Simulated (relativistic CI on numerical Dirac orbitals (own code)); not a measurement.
Forbidden transitions in No93+

Computed by Dirac-Coulomb-Breit CI, KLI orbitals optimised for each configuration, QED by a radiative potential, unscaled Slater integrals (own radial code, finite nucleus).

CI space (outside the closed core 1s2): 2s2.2p5, 2s.2p6, 2s2.2p4.3s, 2s2.2p4.3p, 2s2.2p4.3d, 2p6.3s, 2p6.3p, 2s.2p5.3s, 2p6.3d, 2s.2p5.3p, 2s2.2p4.4s, 2s.2p5.3d, 2s2.2p4.4p, 2s2.2p4.4d, 2s2.2p4.4f, 2s2.2p3.3s2, 2s2.2p3.3s.3p, 2s2.2p4.5s, 2s2.2p3.3s.3d, 2s2.2p4.5p, 2s2.2p3.3p2, 2s2.2p4.5d, 2s2.2p4.5f, 2s2.2p4.5g, 2s2.2p3.3p.3d, 2s.2p5.4s, 2s.2p4.3s2, 2s2.2p3.3d2, 2s.2p5.4p, 2s.2p5.4d, 2s.2p5.4f, 2s.2p4.3s.3p, 2s.2p4.3s.3d, 2s.2p4.3p2, 2s.2p4.3p.3d, 2s.2p5.5s. Levels of other configurations are missing.

```
λ vac (Å)                   Lower                     Upper  Type   A (s⁻¹)  E lower (eV)  E upper (eV)
   0.3894     2s2.2p5 2P°_3/2 [1]   2s.2p5.4d 2D°_5/2 [249]    E2  2.30e+13           0.0       31842.7
   0.3915     2s2.2p5 2P°_3/2 [1]   2s.2p5.4d 2F°_7/2 [237]    E2  1.71e+13           0.0       31667.3
   0.3974     2s2.2p5 2P°_3/2 [1]  2s2.2p4.4f 2F°_5/2 [221]    E2  2.68e+13           0.0       31200.6
   0.3974     2s2.2p5 2P°_3/2 [1]  2s2.2p4.4f 2D°_3/2 [219]    E2  3.39e+13           0.0       31198.7
   0.3974     2s2.2p5 2P°_3/2 [1]  2s2.2p4.4f 2P°_1/2 [218]    E2  3.58e+13           0.0       31196.5
   0.3976     2s2.2p5 2P°_3/2 [1]  2s2.2p4.4f 4G°_7/2 [214]    E2  2.49e+13           0.0       31182.6
   0.4013     2s2.2p5 2P°_3/2 [1]  2s2.2p4.4p 2F°_7/2 [192]    E2  4.67e+12           0.0       30899.1
   0.4014     2s2.2p5 2P°_3/2 [1]  2s2.2p4.4p 2D°_3/2 [190]    E2  4.49e+12           0.0       30891.1
   0.4523     2s2.2p5 2P°_3/2 [1]  2s2.2p4.5f 2F°_7/2 [163]    E2  1.25e+13           0.0       27410.4
   0.4540     2s2.2p5 2P°_3/2 [1]  2s2.2p4.5f 2D°_5/2 [151]    E2  3.51e+13           0.0       27309.3
   0.4540     2s2.2p5 2P°_3/2 [1]  2s2.2p4.5f 2D°_3/2 [149]    E2  2.10e+13           0.0       27308.8
   0.4540     2s2.2p5 2P°_3/2 [1]  2s2.2p4.5f 2F°_7/2 [148]    E2  2.87e+13           0.0       27308.5
   0.4761     2s2.2p5 2P°_3/2 [1]   2s.2p5.3d 2D°_5/2 [118]    E2  5.17e+13           0.0       26041.2
   0.4764     2s2.2p5 2P°_3/2 [1]   2s.2p5.3d 2F°_7/2 [117]    E2  7.21e+13           0.0       26027.0
   0.4783     2s2.2p5 2P°_3/2 [1]   2s.2p5.3d 2D°_3/2 [115]    E2  1.18e+14           0.0       25923.1
   0.4787     2s2.2p5 2P°_3/2 [1]   2s.2p5.3d 4D°_7/2 [114]    E2  4.36e+13           0.0       25900.9
   0.4787     2s2.2p5 2P°_3/2 [1]   2s.2p5.3d 2D°_5/2 [113]    E2  6.60e+13           0.0       25899.7
   0.4834     2s2.2p5 2P°_3/2 [1]   2s.2p5.3d 2D°_3/2 [111]    E2  4.63e+13           0.0       25646.0
   0.4837     2s2.2p5 2P°_3/2 [1]   2s.2p5.3d 2P°_1/2 [110]    E2  7.28e+13           0.0       25635.0
   0.4837     2s2.2p5 2P°_3/2 [1]   2s.2p5.3d 2F°_5/2 [109]    E2  3.26e+13           0.0       25633.8
   0.4861     2s2.2p5 2P°_3/2 [1]   2s.2p5.3d 4D°_5/2 [108]    E2  3.40e+13           0.0       25505.9
   0.4863     2s2.2p5 2P°_3/2 [1]   2s.2p5.3d 2F°_7/2 [106]    E2  6.83e+13           0.0       25492.9
   0.5017     2s2.2p5 2P°_1/2 [2]  2s2.2p4.3p 2P°_3/2 [230]    E2  6.94e+12        6619.5       31330.9
   0.5029     2s2.2p5 2P°_1/2 [2]  2s2.2p4.4f 2P°_3/2 [226]    E2  7.07e+13        6619.5       31274.5
   0.5031     2s2.2p5 2P°_1/2 [2]  2s2.2p4.4f 2F°_5/2 [223]    E2  4.38e+13        6619.5       31261.2
   0.5041     2s2.2p5 2P°_3/2 [1]   2s2.2p4.4f 2F°_7/2 [77]    E2  2.97e+13           0.0       24594.0
   0.5041     2s2.2p5 2P°_3/2 [1]   2s2.2p4.4f 2D°_3/2 [76]    E2  2.43e+13           0.0       24593.6
   0.5042     2s2.2p5 2P°_3/2 [1]   2s2.2p4.4f 2D°_5/2 [75]    E2  5.46e+13           0.0       24592.3
   0.5044     2s2.2p5 2P°_3/2 [1]   2s2.2p4.3p 2F°_7/2 [71]    E2  2.60e+13           0.0       24579.3
   0.5045     2s2.2p5 2P°_3/2 [1]   2s2.2p4.3p 2D°_3/2 [70]    E2  1.73e+13           0.0       24576.0
   0.5046     2s2.2p5 2P°_3/2 [1]   2s2.2p4.3p 4D°_5/2 [68]    E2  5.31e+12           0.0       24569.2
   0.5112     2s2.2p5 2P°_3/2 [1]   2s2.2p4.4p 2P°_3/2 [51]    E2  3.93e+12           0.0       24251.9
   0.6696     2s2.2p5 2P°_3/2 [1]    2s2.2p4.3d 2F_7/2 [21]    M2  1.70e+12           0.0       18516.9
   0.6891     2s2.2p5 2P°_3/2 [1]   2s2.2p4.3p 2P°_3/2 [13]    E2  1.18e+13           0.0       17992.3
   0.6894     2s2.2p5 2P°_1/2 [2]   2s2.2p4.3p 2D°_5/2 [79]    E2  6.18e+12        6619.5       24604.0
   0.6897     2s2.2p5 2P°_1/2 [2]   2s2.2p4.3p 4S°_3/2 [78]    E2  6.26e+12        6619.5       24597.0
   0.6922     2s2.2p5 2P°_3/2 [1]   2s2.2p4.3p 2D°_5/2 [11]    E2  3.72e+12           0.0       17912.4
   0.6922     2s2.2p5 2P°_3/2 [1]   2s2.2p4.3p 4D°_7/2 [10]    E2  3.62e+12           0.0       17911.2
   0.7692     2s2.2p5 2P°_3/2 [1]    2s2.2p4.3p 2P°_1/2 [9]    E2  8.42e+12           0.0       16118.6
   0.7723     2s2.2p5 2P°_1/2 [2]   2s2.2p4.3p 2F°_5/2 [32]    E2  6.57e+12        6619.5       22674.2
   0.7740     2s2.2p5 2P°_3/2 [1]    2s2.2p4.3p 4P°_3/2 [8]    E2  3.28e+12           0.0       16018.2
   0.7741     2s2.2p5 2P°_3/2 [1]    2s2.2p4.3p 2D°_5/2 [7]    E2  1.14e+13           0.0       16016.8
   1.3506  2s2.2p4.3d 2F_7/2 [15]  2s2.2p4.5g 2H_11/2 [150]    E2  7.08e+12       18129.0       27309.1
   1.4063  2s2.2p4.3d 4F_9/2 [20]  2s2.2p4.5g 4H_13/2 [156]    E2  7.65e+12       18516.0       27332.4
   1.4094  2s2.2p4.3d 2D_5/2 [25]   2s2.2p4.5g 2G_9/2 [165]    E2  7.57e+12       18638.7       27435.9
```

Terms are leading LS components. Brackets give the number of a level in order of energy, since labels repeat. The list gives strong lines, with weight on those to low levels, among the lowest 280 of 1520 levels, so that lines to higher ones, which can be the strongest, are missing. Levels whose partners in the same complex of configurations lie outside the list can be far off, and so can their lines. Rates are taken at the computed energies, electric ones in the length gauge.

At this charge energies of transitions that change n are usually good to better than 1 %, and those within a shell (Δn = 0) to a few per cent.

LS names give the leading component of a level, which can be under half, so a name can repeat, a term be missing and a line seem to break the LS rules.

Run time: the calculation behind this took 3.9 s of wall time on one thread (processor not recorded).
